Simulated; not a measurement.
Consider the redistribution: `COB(C)O[SiH3]` + `C=C[Si](N)(O)Cl` → `COB(C)N` + `C=C[Si](O)(Cl)O[SiH3]`.

Gas-phase electronic energies from the program, PBE0-D4/def2-TZVP geometries. CBS: MP2 limit from def2 TZ/QZ plus the TZ coupled-cluster correction, frozen cores. Functionals use def2-TZVPP. B3LYP here is the variant with VWN-RPA as its local correlation; programs differ in this. Each species was taken in one conformer, which may not be the lowest.

`COB(C)O[SiH3]`:

Cartesian coordinates in Å:
```
C -2.000 -1.037 -1.119
O -1.348 0.213 -1.028
B -0.230 0.409 -0.289
C 0.416 1.841 -0.261
O 0.302 -0.646 0.414
Si 1.613 -0.783 1.396
H -1.590 -1.762 -0.414
H -3.062 -0.890 -0.912
H -1.893 -1.425 -2.135
H 0.459 2.232 0.762
H 1.451 1.811 -0.620
H -0.136 2.553 -0.874
H 1.670 -2.190 1.856
H 2.859 -0.448 0.657
H 1.488 0.122 2.568
```

`C=C[Si](N)(O)Cl`:

Z-matrix (Å, degrees):
```
Si
C 1 1.848
O 1 1.638 2 114.5
N 1 1.704 2 108.9 3 122.1
Cl 1 2.060 2 107.3 3 -113.6
C 2 1.331 1 123.0 3 -103.3
H 2 1.088 1 118.4 3 76.1
H 3 0.959 1 115.8 2 58.0
H 4 1.008 1 118.4 2 -168.1
H 4 1.008 1 119.4 2 52.0
H 6 1.086 2 121.5 1 -0.4
H 6 1.087 2 122.2 1 179.5
```

`COB(C)N`:

Z-matrix (Å, degrees):
```
C
O 1 1.404
H 1 1.095 2 111.9
H 1 1.096 2 111.8 3 121.7
H 1 1.091 2 108.0 3 -119.2
B 2 1.375 1 121.5 3 -60.0
N 6 1.405 2 115.7 1 -179.9
C 6 1.577 2 122.6 1 0.2
H 7 1.005 6 122.2 2 -0.0
H 7 1.002 6 123.1 2 -180.0
H 8 1.092 6 112.8 2 -179.5
H 8 1.095 6 111.2 2 59.6
H 8 1.095 6 111.3 2 -58.5
```

`C=C[Si](O)(Cl)O[SiH3]`:

Cartesian coordinates in Å:
```
C 2.096 -1.165 -0.354
C 0.957 -1.697 0.079
Si -0.533 -0.686 0.430
O -1.023 -1.000 1.950
Cl -2.078 -1.181 -0.849
O -0.208 0.884 0.197
Si -0.731 2.255 -0.540
H 2.973 -1.772 -0.561
H 2.200 -0.096 -0.515
H 0.901 -2.773 0.228
H -1.924 -0.785 2.194
H -0.790 2.060 -2.010
H 0.237 3.330 -0.214
H -2.078 2.625 -0.035
```

```
          level  ΔE (kJ/mol)  difference from CCSD(T)/CBS
        PBE0-D4        -37.9                          0.6
       B3LYP-D4        -40.1                         -1.6
         B2PLYP        -38.7                         -0.2
            PBE        -35.2                          3.3
         r2SCAN        -38.0                          0.5
           PBE0        -37.0                          1.5
 MP2/def2-TZVPP        -38.6                         -0.1
CCSD/def2-TZVPP        -38.6                         -0.1
 MP2/def2-QZVPP        -39.5                         -1.0
  MP2/CBS(def2)        -39.6                         -1.1
    CCSD(T)/CBS        -38.5                            0
```

Largest T1 diagnostic among the species: 0.012.

CCSD(T)/CBS has its own doubt, a few kJ/mol and more with outer-core shells, so smaller differences from it don't rank the levels.

Wall-clock times of runs on species here (12 to 15 atoms): PBE0-D4/def2-TZVPP single point (4 runs), 1.8 to 17 s each on 2 threads, plus one NVIDIA H100 GPU for 3 of the runs; B3LYP-D4/def2-TZVPP single point (4 runs), 2.4 to 21 s each on 2 threads, plus one NVIDIA H100 GPU for 3 of the runs; MP2/def2-QZVPP single point (4 runs), 4.1 to 32 s each on one NVIDIA H100 GPU, with 2 threads; CCSD(T)/def2-TZVPP single point (4 runs), 5.5 to 25 s each on one NVIDIA H100 GPU, with 2 threads; PBE0-D4/def2-TZVP relaxation (4 runs), 20 s to 2 min each on one NVIDIA H100 GPU, with 2 threads. The processor was AMD EPYC 7R13. The hosts and some GPUs were shared, and the program was a development build.
